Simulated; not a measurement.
Results of a calculation; reference values are marked as such.
Fr60+, 27 electrons, occupied as [Ar] 3d9.

Level of theory: scalar-relativistic Kohn-Sham, PBE, spin-unpolarised, spherical densities, point nucleus (a radial shooting solver on a logarithmic mesh with Libxc functionals).

Energy parts (Ry):
total: -42193.4478
kinetic: 49433.0364
electron-nucleus: -97444.6772
Hartree: 6386.6074
exchange-correlation: -568.4144

Orbitals (lengths in bohr, moments of r in powers of bohr; r(max) is where P^2 peaks; r(90%) holds 90 % of the orbital's charge):
| orbital | occ. | eigenvalue (Ry) | r(max) | <r> | <r^2> | r(90%) |
|---|---|---|---|---|---|---|
| 1s | 2 | -7733.717 | 0.008941 | 0.01478 | 0.0003049 | 0.0272 |
| 2s | 2 | -1636.777 | 0.05241 | 0.06200 | 0.004566 | 0.0966 |
| 2p | 6 | -1425.919 | 0.04417 | 0.05697 | 0.003972 | 0.0930 |
| 3s | 2 | -591.8508 | 0.1462 | 0.1565 | 0.02800 | 0.229 |
| 3p | 6 | -531.6540 | 0.1470 | 0.1583 | 0.02900 | 0.236 |
| 3d | 9 | -478.7244 | 0.1191 | 0.1425 | 0.02355 | 0.219 |

The highest occupied level is 3d at -6513.4 eV. Summed over all electrons, <r^2> = 0.4755 bohr^2, which gives a Langevin (diamagnetic) susceptibility term of -0.377 x 10^-6 cm^3/mol. The density falls to 0.001 e/bohr^3 at r = 0.54 bohr. For comparison, the ionisation energy in NIST's Atomic Spectra Database is 6516 eV (theoretical). In exact Kohn-Sham theory the highest level is minus the ionisation energy, but local and semilocal functionals leave it too shallow, through self-interaction and a potential that decays too fast; potentials with the right tail come closer.

Beside tabulated values, note that spin-unpolarised runs miss the spin-polarisation part of the exchange energy of open shells, and scalar-relativistic runs lack spin-orbit coupling.

The calculation behind this took 0.09 s of wall time on one thread (processor not recorded).
